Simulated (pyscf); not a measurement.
Structures and frequencies: ωB97X-D3(BJ)/def2-SVP in PySCF. MP2 and CC: frozen core, UHF for open shells. ΔMP2 is the change of the MP2 total energy from the triple- to the quadruple-zeta basis.

SMILES: B[AsH][SiH]
```xyz
7

B     -1.5623    -1.4066    -1.1259
As    -0.2461    -0.5202     0.0177
Si     1.7282    -1.6524    -0.2694
H     -1.2766    -1.5568    -2.2866
H     -2.6351    -1.7325    -0.6841
H     -0.6783    -0.7228     1.4465
H      1.5369    -1.5658    -1.7797
```
Charge 0, spin multiplicity 1.

Q: What is the homolytic dissociation enthalpy (298 K, CCSD(T)/def2-TZVPP + ΔMP2(QZVPP)) of the As–B bond of H₂B–AsH–SiH: [singlet], to BH₂• + [HSi=AsH]•?

A: As–B to BH₂• + [HSi=AsH]•: 79.4 kcal/mol. BH₂• carries its spin at the cut bond. The brackets of [HSi=AsH]• leave the place of the spin open: the Lewis structure with an Si=As double bond puts it on Si, not on As, where the bond was cut. How far it spreads was not checked. H₂B–AsH–SiH: [singlet] lies 13.3 kcal/mol over its isomer H₂B–As=SiH₂, and others may lie lower still (electronic energy, ωB97M-D3(BJ)). [HSi=AsH]• lies 13.8 kcal/mol over its isomer H₂Si=As•, and others may lie lower still (electronic energy, ωB97M-D3(BJ)). The CCSD(T) − MP2 part came from the unnamed code, without density fitting, on the same reference. An open-shell T1 diagnostic exceeds 0.045. A UHF reference is spin-contaminated (<S²> up to 1.20), which harms MP2 most. The frozen core leaves the outer d or s,p core shells of the metals and heavy elements correlated in the MP2 and CC values, and def2-TZVPP describes them poorly, which can shift differences by a few kcal/mol. Elements up to Kr have no core potential and no relativistic terms here.
